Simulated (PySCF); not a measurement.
**A series of related compounds**

GIAO PBE0/pcSseg-1 with x2c-TZVPall-2c (s decontracted) on the heavy atoms, X2C, PBE0-D3(BJ)/def2-SVP geometries, gas phase, PySCF. M is the heaviest atom of each compound, L the lightest kind of atom bonded to it; the spin change is spin–orbit less spin-free X2C; one conformer each, equivalent atoms averaged; a dash stands where the basis or a missing run makes a value unusable.

Known, with spin–orbit coupling:
```tsv
compound	M	σ(M), ppm	L	σ(L), ppm	spin change at L, ppm	size of Vzz(M), au	ρ(M) less the first compound's, bohr⁻³
(Cl)2Hf(OSiH2)2O	Hf	7254	O	8.3	-18.3	1.39	–
```

Order these by σ(Hf) at this level, least shielded first.
A. (F)2Hf(OSiH2)2O
B. (OH)2Hf(OSiH2)2O
C. (Me)2Hf(OSiH2)2O

## Answers

C (5710 ppm), A (8166 ppm), B (8392 ppm).

All values:
```csv
compound,M,"σ(M), ppm",L,"σ(L), ppm","spin change at L, ppm","size of Vzz(M), au","ρ(M) less the first compound's, bohr⁻³"
(F)2Hf(OSiH2)2O,Hf,8166,O,49.8,-17.8,2.21,-2.6
(Me)2Hf(OSiH2)2O,Hf,5710,C,130.3,-31.1,2.69,+9.8
(OH)2Hf(OSiH2)2O,Hf,8392,O,151.6,-32.6,2.45,-4.1
```

Timing: 8 timed runs behind this (inputs of 12 to 18 atoms) needed 2.8 to 16 min of wall time each (median 7.8 min), on one thread of various Arm Neoverse and Intel Xeon processors. The hosts were shared with other jobs, which can slow a run.
